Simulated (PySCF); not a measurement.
Species: C5H13OSi (doublet state).
Z-matrix (Å and degrees, GFN2-xTB geometry), rows numbered from 1:
```
C 
C   1  1.4705
C   2  1.5471  1  111.94
C   3  1.5226  2  111.88  1    64.88
C   2  1.5424  1  109.77  3  -120.46
O   5  1.3863  2  113.06  1   -62.81
Si  6  1.6211  5  129.30  2    44.04
H   1  1.0723  2  121.40  3  -101.71
H   1  1.0746  2  118.86  3    62.22
H   2  1.0944  1  110.02  3   121.00
H   3  1.0917  2  108.86  1   -56.58
H   3  1.0921  2  108.75  1  -173.97
H   4  1.0876  3  110.30  2   178.99
H   4  1.0871  3  110.54  2   -60.96
H   4  1.0875  3  110.55  2    59.14
H   5  1.0983  2  108.87  1    59.04
H   5  1.0961  2  109.75  1   177.62
H   7  1.4588  6   97.48  5   171.17
H   7  1.4650  6  113.08  5   -72.31
H   7  1.4648  6  113.32  5    53.85
```

The hyperfine couplings belong to this conformer and change with its torsions.

The species is `[CH2][C@H](CC)CO[SiH3]` [radical].

Theory: UKS B3LYP, pcH-1 on C H O Si, non-relativistic, mean-field spin-orbit, GIAO (PySCF). One conformer (not necessarily the lowest) at the GFN2-xTB geometry, without solvent, vibrations or thermal averaging. A GFN2-xTB geometry isn't a minimum of the functional, and hyperfine couplings can be far from their values at a DFT geometry. The SCF solution wasn't tested for stability.

**Question.** The isotropic 13C couplings are +100.8, +65.9, +38.0, -28.5, +1.9 MHz. Assign them to C1; C2; C3; C4; C5.

**Answer.** 
| site | a_iso (MHz) | ρ(0) (bohr⁻³) | position | distance from C1 (Å) | spin population | largest \|T\| (MHz) |
| --- | --- | --- | --- | --- | --- | --- |
| C1 | +100.8 | +0.0898 | largest spin population | 0.00 | +1.03 | 155.0 |
| C2 | -28.5 | -0.0254 | 1 bond from C1 | 1.47 | -0.08 | 3.0 |
| C3 | +65.9 | +0.0586 | 2 bonds from C1 | 2.50 | +0.05 | 11.9 |
| C4 | +1.9 | +0.0017 | 3 bonds from C1 | 3.05 | 0.00 | 1.3 |
| C5 | +38.0 | +0.0338 | 2 bonds from C1 | 2.46 | +0.03 | 7.8 |

ρ(0) is the spin density at the nucleus and T the dipolar tensor; a_iso includes a spin–orbit part; entries for several nuclei are means. The Mulliken spin populations are largest on C1 (+1.03) and C2 (-0.08). No atom but C1 exceeds +0.15. The angles at C1 add up to 358.1°, so it is nearly planar; its axial dipolar tensor and the negative couplings of its protons fit spin in a p orbital normal to that plane.

Class means assume fast exchange of nuclei equivalent by connectivity; if that motion is slow, each nucleus keeps its own coupling. The three 1H nuclei of mean +26.9 MHz run from 18.2 to 32.2 MHz in the frozen geometry.

Hardware: one thread of an Arm Neoverse V2 (shared host). Cost: 87 s of wall time (grids of density and orbitals included), 1.1 GiB resident at most.
